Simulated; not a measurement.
Species: Am. Configuration: [Rn] 5f7 7s1 6d1 (not the ground configuration).

All-electron calculation, scalar-relativistic Kohn-Sham, SCAN, spin-polarised, spherical densities, finite nucleus; open shells are filled with parallel spins first (spin-orbit coupling, left out, can overturn this in heavy ions); meta-GGA in the generalised Kohn-Sham scheme; Fermi nuclear charge, rms radius 5.9048 fm. Program: a radial shooting solver on a logarithmic mesh with Libxc functionals.

Energy parts (eV):
total: -826432.37
kinetic: 984109.46
electron-nucleus: -2103361.91
Hartree: 306484.10
exchange-correlation: -13664.02

Orbitals (lengths in bohr, moments of r in powers of bohr):
orbital,occ.,eigenvalue (eV),<r^4>
1s up,1,-125531.1,1.651e-07
1s down,1,-125531.1,1.651e-07
2s up,1,-23800.08,0.00002221
2s down,1,-23800.02,0.00002221
2p up,3,-19551.62,0.00002090
2p down,3,-19551.57,0.00002090
3s up,1,-6086.421,0.0007805
3s down,1,-6085.773,0.0007804
3p up,3,-4911.588,0.0009551
3p down,3,-4910.848,0.0009550
3d up,5,-3936.682,0.0007430
3d down,5,-3936.019,0.0007428
4s up,1,-1586.678,0.01548
4s down,1,-1586.126,0.01549
4p up,3,-1202.008,0.02181
4p down,3,-1201.509,0.02180
4d up,5,-829.6910,0.02724
4d down,5,-829.0787,0.02720
4f up,7,-442.9461,0.02989
4f down,7,-441.9829,0.02976
5s up,1,-356.3710,0.2700
5s down,1,-354.1170,0.2690
5p up,3,-236.2311,0.4451
5p down,3,-233.2762,0.4451
5d up,5,-112.8556,0.8910
5d down,5,-109.0397,0.9026
5f up,7,-2.7647,16.63
6s up,1,-50.5368,6.939
6s down,1,-48.3510,7.229
6p up,3,-23.1550,19.24
6p down,3,-20.7090,18.80
6d up,1,-1.4249,533.1
7s up,1,-4.3233,511.7

The highest occupied level is 6d up at -1.425 eV. The electron density at the nucleus is 8.749e+06 e/bohr^3 (large components only). The density falls to 0.001 e/bohr^3 at r = 4.99 bohr. Summed over all electrons, <r^2> = 92.08 bohr^2, which gives a Langevin (diamagnetic) susceptibility term of -72.9 x 10^-6 cm^3/mol.

Time and hardware: the run behind this took 0.29 s (wall time) on one thread (processor not recorded).
